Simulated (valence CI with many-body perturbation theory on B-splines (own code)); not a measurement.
Results of a calculation; reference values are marked as such.
**A CI+MBPT run for Db66+**

The program does CI of the valence electrons with many-body perturbation theory for a frozen closed Dirac-Fock core.

Command, and the settings that its task file holds:

```sh
python run_cv.py task.json out
```

```
atom Db  Z=105  mass_number=268  rms_radius_fm=5.9599
core [Kr] 4d1
valence 4d3
avg = 1
basis = S
breit = 1
cap = 10000
capref = 1200
cscale = 1
de = 0.0
dress = 0
eps = 2e-08
h = 0.27
hh = 1
l2 = 3
lcore = 6
maxit = 60
n2 = 5
natural = 1
nlev = 21
nno = [3, 3, 3, 3, 1]
nroot = 26
nsp = [3, 3, 2, 2, 0]
pt2 = 1
qed = 1
rpa = 1
s1 = 1
s2 = 1
s3 = 1
screen = 1
tol = 2e-05
```

(1) What became of the run, and why?

## Answers

(1) It gave no result: the perturbation theory needs a core of closed shells. The program said: "the core must hold closed shells only".
